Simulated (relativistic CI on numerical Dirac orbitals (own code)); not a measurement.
# Electric-dipole lines of Md26+

Method of calculation: Dirac-Coulomb-Breit CI, KLI orbitals optimised for each configuration, a model potential for QED, unscaled Slater integrals (own radial code, finite nucleus).

Configurations in the expansion (outside the closed core [Kr] 4d10 4f14): 5s2 5p6 5d7, 5s2 5p6 5d6 5f, 5s2 5p5 5d8, 5s2 5p6 5d6 6s, 5s2 5p6 5d6 5g, 5s 5p6 5d8, 5s2 5p5 5d7 5f, 5s2 5p6 5d6 6p, 5s2 5p6 5d5 5f 6s, 5s2 5p5 5d7 5g, 5s2 5p6 5d5 6s 6p, 5s 5p6 5d7 5f, 5s2 5p6 5d6 6d, 5s2 5p5 5d7 6s, 5s2 5p6 5d6 7s, 5s2 5p6 5d6 6f, 5s2 5p6 5d6 7p, 5s2 5p6 5d6 8s, 5s2 5p6 5d6 7f, 5s2 5p6 5d5 6s2, 5s2 5p6 5d4 5f 6s2, 5s2 5p6 5d4 5g 6s2, 5s2 5p5 5d5 5f 6s2, 5p6 5d9, 5p5 5d10, 5p5 5d9 5f, 5p6 5d8 6s, 5p5 5d9 6s, 5p5 5d8 5f 6s. Double excitations out of closed p, d and f shells are left out; levels of such configurations are missing from the list, as are those of other unlisted configurations, and high levels can miss mixing partners. These lack a partner that the ground configuration has and come out too high: 5s2 5p5 5d7 5g.

```tsv
λ vac (Å)	Lower	Upper	A (s⁻¹)	log gf	S velocity/length
60.002	5s2 5p6 5d7 2P_3/2 [2]	5s2 5p6 5d6 5f 2D°_3/2 [354]	7.84e+11	0.23	0.76
60.396	5s2 5p6 5d7 4F_9/2 [1]	5s2 5p6 5d6 5f 2G°_9/2 [306]	3.05e+11	0.22	0.72
60.444	5s2 5p6 5d7 4F_9/2 [1]	5s2 5p6 5d6 6p 4F°_9/2 [305]	5.60e+11	0.49	0.73
60.587	5s2 5p6 5d7 4F_9/2 [1]	5s2 5p6 5d6 5f 2H°_11/2 [299]	1.83e+11	0.08	0.78
60.589	5s2 5p6 5d7 4F_9/2 [1]	5s2 5p6 5d6 5f 4F°_9/2 [298]	8.43e+11	0.67	0.71
60.593	5s2 5p6 5d7 4F_9/2 [1]	5s2 5p6 5d6 5f 2F°_7/2 [297]	6.76e+11	0.47	0.71
60.620	5s2 5p6 5d7 2D_5/2 [3]	5s2 5p6 5d6 5f 2F°_7/2 [357]	5.92e+11	0.42	0.73
60.676	5s2 5p6 5d7 4F_9/2 [1]	5s2 5p6 5d6 5f 4G°_11/2 [294]	5.27e+12	1.54	0.76
60.683	5s2 5p6 5d7 2D_5/2 [3]	5s2 5p6 5d6 5f 2D°_3/2 [354]	2.99e+12	0.82	0.72
60.687	5s2 5p6 5d7 2P_3/2 [2]	5s2 5p6 5d6 5f 2D°_5/2 [332]	2.98e+12	0.99	0.73
60.702	5s2 5p6 5d7 4F_9/2 [1]	5s2 5p6 5d6 6p 4D°_7/2 [293]	9.01e+11	0.60	0.72
60.729	5s2 5p6 5d7 2P_3/2 [2]	5s2 5p6 5d6 5f 2F°_5/2 [330]	6.28e+11	0.32	0.72
60.794	5s2 5p6 5d7 2D_5/2 [3]	5s2 5p6 5d6 5f 2D°_5/2 [351]	4.04e+12	1.13	0.72
60.813	5s2 5p6 5d7 2D_5/2 [3]	5s2 5p6 5d6 5f 2F°_7/2 [350]	4.51e+12	1.30	0.73
60.825	5s2 5p6 5d7 2P_3/2 [2]	5s2 5p6 5d6 5f 2P°_3/2 [326]	2.07e+12	0.66	0.71
60.856	5s2 5p6 5d7 2D_5/2 [3]	5s2 5p6 5d6 5f 4F°_5/2 [346]	5.77e+11	0.28	0.71
60.937	5s2 5p6 5d7 2P_3/2 [2]	5s2 5p6 5d6 5f 2P°_1/2 [323]	3.95e+12	0.64	0.71
60.957	5s2 5p6 5d7 4F_9/2 [1]	5s2 5p6 5d6 5f 4F°_9/2 [287]	2.93e+12	1.21	0.73
60.990	5s2 5p6 5d7 2D_5/2 [3]	5s2 5p6 5d6 5f 2D°_3/2 [342]	1.08e+12	0.38	0.73
61.007	5s2 5p6 5d7 2P_3/2 [2]	5s2 5p6 5d6 5f 2F°_5/2 [319]	9.58e+11	0.51	0.73
61.019	5s2 5p6 5d7 4F_9/2 [1]	5s2 5p6 5d6 5f 4F°_9/2 [286]	4.94e+11	0.44	0.72
61.135	5s2 5p6 5d7 4F_7/2 [4]	5s2 5p6 5d6 5f 2G°_9/2 [399]	3.99e+11	0.35	0.74
61.168	5s2 5p6 5d7 4F_9/2 [1]	5s2 5p6 5d6 5f 2F°_7/2 [283]	1.54e+12	0.84	0.71
61.193	5s2 5p6 5d7 2P_3/2 [2]	5s2 5p6 5d6 5f 2D°_3/2 [314]	9.98e+11	0.35	0.70
61.250	5s2 5p6 5d7 4F_9/2 [1]	5s2 5p6 5d6 5f 4D°_7/2 [278]	1.47e+12	0.82	0.71
61.316	5s2 5p6 5d7 2P_3/2 [2]	5s2 5p6 5d6 5f 2D°_3/2 [309]	8.59e+11	0.29	0.68
61.750	5s2 5p6 5d7 2H_9/2 [5]	5s2 5p6 5d6 5f 2F°_7/2 [398]	6.51e+11	0.47	0.71
62.027	5s2 5p6 5d7 2D_5/2 [3]	5s2 5p6 5d6 5f 2D°_3/2 [309]	7.98e+11	0.26	0.67
69.337	5s2 5p6 5d7 2H_9/2 [15]	5s2 5p6 5d6 5f 2G°_7/2 [392]	9.52e+11	0.74	0.64
74.447	5s2 5p6 5d7 4F_9/2 [1]	5s2 5p6 5d6 5f 2I°_11/2 [49]	1.37e+11	0.14	0.73
```

Terms are leading LS components. Brackets give the number of a level in order of energy, since labels repeat. The list gives strong lines, with weight on those to low levels, among the lowest 400 of 10921 levels, so that lines to higher ones, which can be the strongest, are missing. Levels whose partners in the same complex of configurations lie outside the list can be far off, and so can their lines. Rates are taken at the computed energies, electric ones in the length gauge. A velocity-to-length ratio far from 1 marks an uncertain rate.

At this charge energies of transitions that change n are usually good to better than 1 %, and those within a shell (Δn = 0) to a few per cent. Terms inside the open d or f shell come out 10 to 20 % too wide with unscaled integrals.

LS names give the leading component of a level, which can be under half, so a name can repeat, a term be missing and a line seem to break the LS rules.

The calculation behind this took 16 s of wall time on one thread of Arm Neoverse V1. The host was shared with other jobs.
